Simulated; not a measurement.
Reactions of `[OH][GeH2][CH2][SiH](O)F`.

Program: an electronic-structure code. Geometries: PBE0-D4/def2-TZVP. ΔE: electronic, gas phase. CCSD(T)/CBS is the MP2 limit (def2-TZVPP, def2-QZVPP) plus CCSD(T) − MP2 in def2-TZVPP, frozen cores. This one scheme is used for every species. For Ge outer-core shells are correlated without core-valence functions, which leaves a few kJ/mol of doubt a bond. Scalar relativity is left out up to krypton. Each species was taken in one conformer, which may not be the lowest.

```
                                                                                   reaction  CCSD(T)/CBS(def2) (kcal/mol)
           `[OH][GeH2][CH2][SiH](O)F` + `C=C=CCC` → `O[SiH2][CH2][GeH2][OH]` + `C=C=C(F)CC`                          59.8
`[OH][GeH2][CH2][SiH](O)F` + `O[SiH](O)[GeH3]` → `[OH][GeH2][GeH3]` + `O[SiH](O)C[SiH](O)F`                          -9.4
                   `[OH][GeH2][CH2][SiH](O)F` + `C=CC` → `C=[CH][GeH2][OH]` + `CC[SiH](O)F`                          12.5
                            `[OH][GeH2][CH2][SiH](O)F` + H₂O → `OC[SiH](O)F` + `[OH][GeH3]`                          34.9
       `[OH][GeH2][CH2][SiH](O)F` + `N[SiH](O)F` → `[OH][GeH2][NH][SiH](O)F` + `C[SiH](O)F`                             ?
                        `[OH][GeH2][CH2][SiH](O)F` + HCl → `[OH][GeH2][CH2]Cl` + `O[SiH2]F`                             ?
          `[OH][GeH2][CH2][SiH](O)F` + `C[SiH](O)O` → `C[SiH](O)[GeH2][OH]` + `OC[SiH](O)F`                          60.8
```

Task: Fill in the missing values. (Estimate.)

Result: the program gave: `[OH][GeH2][CH2][SiH](O)F` + `N[SiH](O)F` → `[OH][GeH2][NH][SiH](O)F` + `C[SiH](O)F`: -3.9 kcal/mol; `[OH][GeH2][CH2][SiH](O)F` + HCl → `[OH][GeH2][CH2]Cl` + `O[SiH2]F`: +26.8 kcal/mol.

Largest T1 diagnostic: 0.012, for `O[SiH](O)[GeH3]`.

Wall times of runs on species here (2 to 14 atoms): PBE0-D4/def2-TZVPP single point (21 runs), 0.2 to 9 s each on 2 to 4 threads, plus one NVIDIA H100 GPU for 5 of the runs; PBE0-D4/def2-TZVP vibrational analysis (14 runs), 0.8 s to 2.9 min each on 2 to 4 threads. They ran on various AMD EPYC, Arm Neoverse and Intel Xeon processors (where recorded). Some hosts and some GPUs were shared with other jobs. The program was a development build.
